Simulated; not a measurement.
The numbers below are computed, except where a source is named.
Polarisability of the uranium ion U+, [Rn] 5f3 7s2, at imaginary frequency. Level of theory: scalar-relativistic Kohn-Sham, LDA (Slater exchange, Perdew-Wang correlation), spin-polarised, spherical densities, finite nucleus; open shells are filled with parallel spins first (spin-orbit coupling, left out, can overturn this in heavy ions); Fermi nuclear charge, rms radius 5.8571 fm (a radial shooting solver on a logarithmic mesh with Libxc functionals). Response by self-consistent Sternheimer equations with the Hartree and adiabatic LDA kernel, the relativistic mass of each level held fixed and spin-orbit coupling left out.

w (hartree),alpha1(iw) (bohr^3)
0.00266,77.62
0.0143,77.22
0.0360,75.06
0.0697,68.91
0.118,57.36
0.186,42.55
0.280,28.93
0.413,19.02
0.605,12.51
0.892,8.138
1.35,5.026
2.12,2.812
3.59,1.354
6.94,0.5011
17.5,0.1125

Static values: alpha1 = 77.63 bohr^3 (11.50 angstrom^3; uncoupled 151.7).

The run behind this took 2.6 s (wall time) on one thread (processor not recorded).
